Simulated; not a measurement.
The numbers below are computed, except where a source is named.
Ionisation of the berkelium ion Bk+, [Rn] 5f9 7s1, to [Rn] 5f9 as the strength of local exchange is varied. Code: a radial shooting solver on a logarithmic mesh with Libxc functionals. Model: scalar-relativistic Kohn-Sham, Slater X-alpha exchange (alpha = 2/3 is LDA exchange), no correlation, spin-polarised, spherical densities, point nucleus; open shells are filled with parallel spins first (spin-orbit coupling, left out, can overturn this in heavy ions).

| alpha | E(Bk+) (hartree) | exchange (hartree) | IE (eV) | -e of the level emptied (eV) | <r> of it (bohr) |
|---|---|---|---|---|---|
| 0.649 | -32038.1156 | -480.9741 | 11.911 | 9.160 (7s) | 3.625 |
| 0.667 | -32051.5798 | -494.5340 | 12.021 | 9.274 (7s) | 3.610 |
| 0.772 | -32130.2401 | -573.8675 | 12.674 | 9.961 (7s) | 3.526 |
| 0.825 | -32170.0221 | -614.0633 | 13.011 | 10.319 (7s) | 3.485 |
| 0.97 | -32279.1243 | -724.5507 | 13.960 | 11.332 (7s) | 3.377 |
| 0.998 | -32300.2368 | -745.9734 | 14.147 | 11.533 (7s) | 3.357 |
| 1.016 | -32313.8168 | -759.7600 | 14.268 | 11.664 (7s) | 3.345 |

NIST Atomic Spectra Database: 11.9 +/- 0.4 eV (semi-empirical). The central value is not met in this range of alpha. Open shells are spherical and high-spin; term and fine-structure splittings are not resolved. Spin-orbit splitting is averaged out at the scalar-relativistic level.

Timing: 14 timed runs behind this took 0.45 to 0.5 s of wall time each (median 0.47 s), on one thread (processor not recorded).
